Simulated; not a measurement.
AlH₅O₂Si, SMILES `O[SiH2][O][AlH2]`. Charge 0, multiplicity 1.

Cartesian coordinates in Å:
```
O 1.882 0.540 0.992
Si 0.907 0.793 -0.304
O -0.459 -0.074 -0.231
Al -1.876 -0.944 0.030
H 2.332 -0.303 1.056
H 0.595 2.239 -0.261
H 1.611 0.416 -1.558
H -1.767 -2.314 0.809
H -3.226 -0.353 -0.534
```

(1) List the harmonic frequencies (cm⁻¹, unscaled) at PBE0-D4/def2-TZVP. (Best estimate.)

(2) Is this a minimum?

(3) Give the ideal-gas thermochemistry at 298.15 K and 1 bar (rigid rotor, harmonic oscillator; point group C1, symmetry number 1).

(4) And at 400, 500, 600, 800 and 1000 K?

## Answers

(1) The calculation gave: 26, 55, 83, 230, 331, 546, 558, 620, 648, 775, 791, 851, 905, 954, 976, 1144, 1947, 1956, 2209, 2253, 3928.

(2) Yes, all 21 modes are real.

(3) Zero-point energy 130.3 kJ/mol; H(298) − E = 151.9 kJ/mol; entropy 360.9 J/(mol·K), of which translation 165.3, rotation 109.6, vibration 86.1; G(298) − E = 44.3 kJ/mol. Modes under 100 cm⁻¹ are hindered rotations or soft bends, so the harmonic entropy is rough.

(4) 
| T (K) | H − E (kJ/mol) | S (J/mol/K) | G − E (kJ/mol) |
| --- | --- | --- | --- |
| 400 | 163.5 | 394.4 | 5.8 |
| 500 | 176.5 | 423.4 | -35.2 |
| 600 | 190.8 | 449.4 | -78.8 |
| 800 | 222.0 | 494.1 | -173.3 |
| 1000 | 255.7 | 531.7 | -276.0 |

Wall-clock times of runs on this molecule (9 atoms): PBE0-D4/def2-TZVP relaxation, 75 s; PBE0-D4/def2-TZVP vibrational analysis, 2.1 min. They ran on 2 threads of Arm Neoverse V1. The hosts were shared, so the times are rough. The program was a development build.
